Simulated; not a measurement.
Reaction (silylene formation by 1,1-elimination): `C#C[SiH](O)F` → `C#CO` + `F[SiH]`

Gas-phase electronic energies from the program, PBE0-D4/def2-TZVP geometries. CCSD(T)/CBS is the MP2 limit (def2-TZVPP, def2-QZVPP) plus CCSD(T) − MP2 in def2-TZVPP, frozen cores. This one scheme is used for every species. DFT in def2-TZVPP. One conformer a species, not always the lowest.

```
    level  ΔE (kJ/mol)
revPBE-D4        422.3
   B2PLYP        449.6
```

Q: What does CCSD(T)/CBS give? (An estimate is asked.)

A: the program gave: +463.2 kJ/mol. The listed levels differ from it by -40.9, -13.6 kJ/mol.

Q: What do rigid-rotor, harmonic-oscillator terms from PBE0-D4/def2-TZVP frequencies (298.15 K, 1 bar) make of the CCSD(T)/CBS value? (An estimate is asked.)

A: The calculation gave: ΔZPE = -13.6 kJ/mol, ΔH = +453.1 kJ/mol, ΔS = 159 J/(mol·K), ΔG = +405.7 kJ/mol.

Largest T1 diagnostic among the species: 0.015.

From BLYP to BHLYP (50 % exact exchange), in def2-TZVPP and without D4, ΔE moves by +47.0 kJ/mol. At CCSD(T), def2-SVP lies −51.3 kJ/mol from the extrapolated value and def2-TZVPP −8.4 kJ/mol. Leaving LDA and LC-ωPBE aside and taking each functional with its dispersion term where it has one, the values, not all of them listed here, spread over 51.7 kJ/mol, from BLYP-D4 to r2SCAN0-D4. LDA lies +24.7 kJ/mol from PBE without D4.

CCSD(T)/CBS has its own doubt, a few kJ/mol and more with outer-core shells, so smaller differences from it don't rank the levels.

Wall-clock times of runs on species here (3 to 8 atoms): CCSD(T)/def2-SVP single point (3 runs), 0.2 to 4.5 s each on 2 to 4 threads; PBE-D4/def2-TZVPP single point (3 runs), 0.45 to 3.1 s each on 2 to 4 threads; CCSD(T)/def2-TZVPP single point (3 runs), 0.75 s to 2.1 min each on 2 to 4 threads; MP2/def2-QZVPP single point, 23 s on 2 threads. They ran on Arm Neoverse V1 or Arm Neoverse V2 (where recorded). Some hosts were shared, and the program was a development build.
